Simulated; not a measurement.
Ionisation ladder of caesium, from Cs44+ to Cs51+. Each ion is in the ground configuration listed by NIST, and IE = E(next ion) - E(this ion). All-electron calculation, non-relativistic Kohn-Sham, TPSS, spin-polarised, spherical densities, point nucleus; open shells are filled with parallel spins first (spin-orbit coupling, left out, can overturn this in heavy ions); meta-GGA in the generalised Kohn-Sham scheme; relativity is left out, which matters for an element this heavy. Program: a radial shooting solver on a logarithmic mesh with Libxc functionals.

species,configuration,E (hartree),"IE, Delta-SCF (eV)",-e(HOMO) (eV),HOMO,"IE, NIST (eV)",kind,error (eV)
Cs44+,[Ne] 3s1,-5706.7800,3355.9,3321.4,3s up,3485,theory,-129.1
Cs45+,[Ne],-5583.4528,7959.9,7847.4,2p,7989,theory,-29.1
Cs46+,[He] 2s2 2p5,-5290.9320,8183.7,8072.2,2p down,8224,theory,-40.3
Cs47+,[He] 2s2 2p4,-4990.1868,8402.1,8294.4,2p down,8484,theory,-81.9
Cs48+,[He] 2s2 2p3,-4681.4155,8707.5,8590.8,2p up,8726,theory,-18.5
Cs49+,[He] 2s2 2p2,-4361.4196,8939.8,8824.1,2p up,9350,theory,-410.2
Cs50+,[He] 2s2 2p1,-4032.8866,9166.4,9054.8,2p up,9629,theory,-462.6
Cs51+,[He] 2s2,-3696.0260,9486.2,9406.3,2s,9974,theory,-487.8

Reference values: NIST Atomic Spectra Database (exp. = measured, semi-emp. = semi-empirical, theory = theoretical value adopted there). The ionisation energy per charge of the ion left behind rises most, in proportion, at Cs45+ ([Ne]), from 74.576 to 173.04 eV. Relativity is left out here, which matters for elements this heavy. Open shells are spherical and high-spin; term and fine-structure splittings are not resolved.

Time and hardware: 9 timed runs behind this needed 0.05 to 0.09 s of wall time each (median 0.06 s), on one thread (processor not recorded).
